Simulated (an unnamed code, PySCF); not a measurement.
Gas-phase reaction 3 R1 + R2 → P1, each structure at its B3LYP-D3(BJ)/def2-TZVP stationary point, reached from a drawn start (curvature not checked).
P1, ClH7O3 (SMILES Cl.O.O.O) (charge 0, multiplicity 1):
```xyz
11

Cl     2.5158     0.1128     0.0909
H      1.4811     1.0123     0.0733
O      0.2481     1.9146     0.0648
H     -0.5397     1.3090     0.0945
H      0.1739     2.4339    -0.7432
O     -1.6800     0.0709     0.1038
H     -1.1464    -0.7561     0.0589
H     -2.2478    -0.0115     0.8763
O      0.0867    -1.9980     0.0250
H      0.9352    -1.5236     0.1039
H      0.1731    -2.5645    -0.7485
```
R1: H2O (SMILES O), charge 0, multiplicity 1.
R2: HCl (SMILES Cl), charge 0, multiplicity 1.

P less R. No zero-point or thermal terms. One arrangement of each flexible species, with no search for the lowest. No counterpoise correction.

Correlated levels freeze the cores.

Run with the unnamed code with Gaussian orbitals; PySCF for the D3/D4 terms. No computed number here is a measurement.

| level | reaction energy (kJ/mol) |
|---|---|
| SVWN5/def2-TZVPPD | -190.5 |
| revPBE-D3(BJ)/def2-TZVPPD | -104.7 |
| PBE0/def2-TZVPPD | -108.1 |
| PBE0-D3(BJ)/def2-TZVPPD | -117.5 |
| PBE0-D4/def2-TZVPPD | -116.6 |
| CAM-B3LYP-D3(BJ)/def2-TZVPPD | -115.8 |
| MP2/aug-cc-pV(D+d)Z | -108.4 |
| MP2/aug-cc-pV(T+d)Z | -107.7 |
| CCSD(T)/aug-cc-pV(T+d)Z | ? |

**Question.** Fill in the missing entries.

**Answer.** 
- CCSD(T)/aug-cc-pV(T+d)Z, reaction energy (kJ/mol): -102.4
